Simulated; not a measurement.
A set of 12 reactions (redistribution), with CCSD(T)/CBS values in kJ/mol:

| reaction | ΔE |
| --- | --- |
| `C[Te]BF` + `C=C1C[SiH2]1` → `B[Te]C` + `F/C=C1/C[SiH2]1` | 186.6 |
| `N#CB(F)F` + `ClC1BCC1` → `N#CB(F)Cl` + `FC1BCC1` | 85.6 |
| `[F][Ge]([F])([SH])[Cl]` + `[F][Ge]([F])([F])[SiH3]` → `[F][Ge]([SiH3])([SH])[Cl]` + `[F][Ge]([F])([F])[F]` | 16.4 |
| `[NH2][GeH]([F])[SiH3]` + `COB(S)O[SiH3]` → `[SiH3]OB(S)O[SiH3]` + `[CH3][GeH]([NH2])[F]` | -167.3 |
| `[CH3][Al-]1([CH3])[O]C=CC=[O+]1` + `[SiH3][Al]([Cl])[Cl]` → `[CH3][Al-]1([Cl])[O]C=CC=[O+]1` + `[CH3][Al]([SiH3])[Cl]` | -17.5 |
| `CBSCN` + `[BH2][AlH2]` → `C[BH][AlH2]` + `BSCN` | 14.0 |
| `[SiH3][GeH2][SH]` + `CBC(C)Cl` → `CBC([SiH3])Cl` + `[CH3][GeH2][SH]` | -12.1 |
| `[OH][Ga]([Br])[O][SiH3]` + `[OH][GeH2][SH]` → `[OH][Ga]([OH])[Br]` + `[SiH3][O][GeH2][SH]` | -2.0 |
| `[OH][Ga]([Br])[O][SiH3]` + `[NH2][Ge][SH]` → `[OH][Ga]([SH])[Br]` + `[NH2][Ge][O][SiH3]` | -17.4 |
| `C[SiH](O)C=O` + `C[Se]CO` → `O=C[SiH](O)CO` + `C[Se]C` | 35.2 |
| `[CH3][SnH]([F])[SiH2]F` + `O=CO[SiH3]` → `[CH3][SnH2][F]` + `O=C(O[SiH3])[SiH2]F` | 28.3 |
| `B[N](C)[GeH3]` + `[CH3][AlH][CH3]` → `[CH3][AlH][GeH3]` + `BN(C)C` | 32.3 |

Isolated molecules relaxed with PBE0-D4/def2-TZVP; ΔE leaves out vibrations. CCSD(T)/CBS is the MP2 limit (def2-TZVPP, def2-QZVPP) plus CCSD(T) − MP2 in def2-TZVPP, frozen cores. This one scheme is used for every species. Functionals use def2-TZVPP. B3LYP here is the variant with VWN-RPA as its local correlation; programs differ in this. def2 core potentials past Kr. For Br, Ga, Ge, Se, Sn, Te outer-core shells are correlated without core-valence functions, which leaves a few kJ/mol of doubt a bond. Scalar relativity is left out up to krypton. One conformer a species, not always the lowest. Close contacts that the SMILES don't draw, and that count in the energies: B···Cl 2.26 Å in `ClC1BCC1`; Cl···B 2.30 Å in `CBC(C)Cl`.

(1) Give the mean, mean absolute and largest difference (level minus CCSD(T)/CBS, kJ/mol) for: PBE-D4, B3LYP-D4, ωB97X-V, ωB97M-V, PBE0, B3LYP, MP2/def2-TZVPP, CCSD/def2-TZVPP, CCSD(T)/def2-TZVPP, HF/def2-QZVPP, MP2/def2-QZVPP, SCS-MP2/def2-QZVPP, MP2/CBS(def2), CCSD/CBS(def2). (Estimate.)

The largest T1 diagnostic in the set is 0.016, for `[CH3][Al-]1([CH3])[O]C=CC=[O+]1` (customary mark 0.02).

CCSD(T)/CBS is a level of theory with its own doubt, and the functionals carry their triple-zeta basis error, so these figures describe this set and don't rank the functionals.

Results:

(1) The program gave:
```
             level  mean  mean absolute  largest
            PBE-D4   1.0            7.8     29.3
          B3LYP-D4   0.0            3.1     10.1
           ωB97X-V  -1.2            3.5    -10.9
           ωB97M-V  -1.1            2.6     -6.7
              PBE0   0.3            6.2     20.5
             B3LYP   0.1            4.6     13.7
    MP2/def2-TZVPP  -0.1            4.0     10.7
   CCSD/def2-TZVPP  -0.7            1.4     -4.3
CCSD(T)/def2-TZVPP  -0.4            1.8     -4.7
     HF/def2-QZVPP  -1.9            3.7    -10.9
    MP2/def2-QZVPP   0.1            3.8    -11.4
SCS-MP2/def2-QZVPP  -0.4            3.1      8.6
     MP2/CBS(def2)   0.3            3.6    -11.8
    CCSD/CBS(def2)  -0.3            1.0     -2.6
```

Wall-clock times of runs on species here (5 to 17 atoms): PBE-D4/def2-TZVPP single point (47 runs), 0.7 to 7 s each on 2 to 4 threads, plus one NVIDIA H100 GPU for 4 of the runs; B3LYP-D4/def2-TZVPP single point (47 runs), 1 to 13 s each on 2 to 4 threads, plus one NVIDIA H100 GPU for 4 of the runs; B97M-V/def2-TZVPP single point (32 runs), 1.6 to 20 s each on 2 to 4 threads, plus one NVIDIA H100 GPU for 2 of the runs; CCSD(T)/def2-QZVPP single point (4 runs), 4.3 s to 3.7 min each on 2 threads, plus one NVIDIA H100 GPU for 3 of the runs; PBE0-D4/def2-TZVP relaxation (47 runs), 3.6 s to 3.4 min each on 2 to 4 threads, plus one NVIDIA H100 GPU for 7 of the runs; PBE0-D4/def2-TZVP vibrational analysis (31 runs), 7 s to 5 min each on 2 to 4 threads, plus one NVIDIA H100 GPU for 3 of the runs. They ran on various AMD EPYC, Arm Neoverse and Intel Xeon processors (where recorded). Some hosts and some GPUs were shared, so the times are rough. The program was a development build.
